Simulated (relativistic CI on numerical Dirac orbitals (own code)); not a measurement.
Method of calculation: Dirac-Coulomb-Breit CI, orbitals from a KLI potential per configuration, QED by a radiative potential, unscaled Slater integrals (own radial code, finite nucleus).

Configurations in the expansion (outside the closed core [Ar] 3d10): 4s2.4p6.4d10.4f13, 4s2.4p6.4d10.4f12.5s, 4s2.4p6.4d9.4f14, 4s2.4p6.4d10.4f11.5s2, 4s2.4p6.4d10.4f12.5p, 4s2.4p6.4d10.4f11.5s.5p, 4s2.4p6.4d10.4f11.5p2, 4s2.4p6.4d10.4f12.5d, 4s2.4p6.4d10.4f11.5s.5d, 4s2.4p5.4d10.4f14, 4s2.4p6.4d9.4f12.5s2, 4s2.4p6.4d10.4f11.5p.5d, 4s2.4p6.4d9.4f13.5s, 4s2.4p6.4d10.4f12.5f, 4s2.4p6.4d9.4f12.5s.5p, 4s2.4p6.4d10.4f12.6s, 4s2.4p6.4d10.4f11.5d2, 4s.4p6.4d10.4f14, 4s2.4p6.4d9.4f13.5p, 4s2.4p6.4d10.4f12.6p, 4s2.4p6.4d8.4f14.5s, 4s2.4p6.4d10.4f12.5g, 4s2.4p6.4d9.4f12.5p2, 4s2.4p6.4d10.4f12.6d, 4s2.4p6.4d8.4f14.5p, 4s2.4p5.4d10.4f12.5s2, 4s2.4p6.4d8.4f13.5s2, 4s2.4p6.4d9.4f13.5d, 4s2.4p6.4d10.4f12.7s, 4s2.4p6.4d8.4f14.5d, 4s2.4p5.4d10.4f13.5s, 4s2.4p5.4d9.4f14.5s, 4s2.4p6.4d9.4f13.6s. Levels of other configurations are missing.

At this charge energies of transitions that change n are usually good to better than 1 %, and those within a shell (Δn = 0) to a few per cent.

Outline of the computed level scheme of Ac XXXI. Lowest level of each configuration: 4s2.4p6.4d10.4f13 2F°_7/2 at 0.000 eV; 4s2.4p6.4d10.4f12.5s 4H_13/2 at 132.512 eV; 4s2.4p6.4d10.4f12.5p 4G°_11/2 at 195.823 eV.

Some strong electric-dipole decays among the lowest 45 levels: 4s2.4p6.4d10.4f12.5p 2H°_11/2 → 4s2.4p6.4d10.4f12.5s 2I_13/2 (2.7e+10 s⁻¹); 4s2.4p6.4d10.4f12.5p 4G°_11/2 → 4s2.4p6.4d10.4f12.5s 4H_13/2 (2.6e+10 s⁻¹); 4s2.4p6.4d10.4f12.5p 2F°_7/2 → 4s2.4p6.4d10.4f12.5s 4F_9/2 (2.6e+10 s⁻¹); 4s2.4p6.4d10.4f12.5p 2K°_13/2 → 4s2.4p6.4d10.4f12.5s 2I_11/2 (2.3e+10 s⁻¹); 4s2.4p6.4d10.4f12.5p 4G°_9/2 → 4s2.4p6.4d10.4f12.5s 4H_11/2 (2.3e+10 s⁻¹); 4s2.4p6.4d10.4f12.5p 2I°_13/2 → 4s2.4p6.4d10.4f12.5s 2H_11/2 (2.2e+10 s⁻¹); 4s2.4p6.4d10.4f12.5p 4I°_9/2 → 4s2.4p6.4d10.4f12.5s 4H_7/2 (2.2e+10 s⁻¹); 4s2.4p6.4d10.4f12.5p 2G°_9/2 → 4s2.4p6.4d10.4f12.5s 2G_7/2 (2.1e+10 s⁻¹).

LS names give the leading component of a level, which can be under half, so a name can repeat, a term be missing and a line seem to break the LS rules.

Run time: the calculation behind this took 15 s of wall time on one thread (processor not recorded).
